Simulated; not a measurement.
Reaction (cleavage of the Ga–B bond): `C[BH][GaH2]` + `CCN` → `CC[NH][GaH2]` + `BC`

Isolated molecules relaxed with PBE0-D4/def2-TZVP; ΔE leaves out vibrations. CBS: MP2 limit from def2 TZ/QZ plus the TZ coupled-cluster correction, frozen cores. This one scheme is used for every species. Functionals use def2-TZVPP. B3LYP here is the variant with VWN-RPA as its local correlation; programs differ in this. For Ga outer-core shells are correlated without core-valence functions, which leaves a few kJ/mol of doubt a bond. Scalar relativity is left out up to krypton. One conformer a species, not always the lowest.

| level | ΔE (kcal/mol) | difference from CCSD(T)/CBS |
| --- | --- | --- |
| B3LYP-D4 | -17.6 | 0.4 |
| BHLYP-D4 | -18.1 | -0.1 |
| ωB97X-V | -17.2 | 0.8 |
| ωB97M-V | -17.0 | 1.0 |
| B2PLYP | -18.5 | -0.5 |
| BLYP | -16.5 | 1.5 |
| r2SCAN | -16.7 | 1.3 |
| CCSD(T)/def2-SVP | -20.7 | -2.7 |
| SCS-MP2/def2-TZVPP | -20.1 | -2.1 |
| CCSD(T)/def2-TZVPP | -18.4 | -0.4 |
| CCSD(T)/CBS | -18.0 | 0 |

Question: What do rigid-rotor, harmonic-oscillator terms from PBE0-D4/def2-TZVP frequencies (298.15 K, 1 bar) make of the CCSD(T)/CBS value? (Best estimate.)

Answer: the program gave: ΔZPE = -1.2 kcal/mol, ΔH = -19.3 kcal/mol, ΔS = -8 J/(mol·K), ΔG = -18.7 kcal/mol.

Largest T1 diagnostic among the species: 0.014.

Leaving LDA and LC-ωPBE aside and taking each functional with its dispersion term where it has one, the values, not all of them listed here, spread over 3.5 kcal/mol, from B2PLYP to PBE-D4. LDA lies −1.7 kcal/mol from PBE without D4. The D4 term adds −0.8 kcal/mol with B3LYP and −0.5 kcal/mol with PBE0; it sums over pairs of atoms, weighted by their polarisabilities, and B3LYP, whose exchange is more repulsive, gets the larger term. At CCSD(T), def2-SVP lies −2.7 kcal/mol from the extrapolated value and def2-TZVPP −0.4 kcal/mol.

CCSD(T)/CBS has its own doubt, a few kJ/mol and more with outer-core shells, so smaller differences from it don't rank the levels.

Wall-clock times of runs on species here (7 to 12 atoms): PBE0-D4/def2-TZVPP single point (4 runs), 1.2 to 6 s each; CCSD(T)/def2-SVP single point (4 runs), 0.81 to 13 s each; B97M-V/def2-TZVPP single point (4 runs), 3.1 to 14 s each; PBE0-D4/def2-TZVP vibrational analysis (4 runs), 38 s to 5.7 min each. They ran on 2 to 4 threads of AMD EPYC 7R13 or Intel Xeon at 2.5 GHz (where recorded). Some hosts were shared, and the program was a development build.
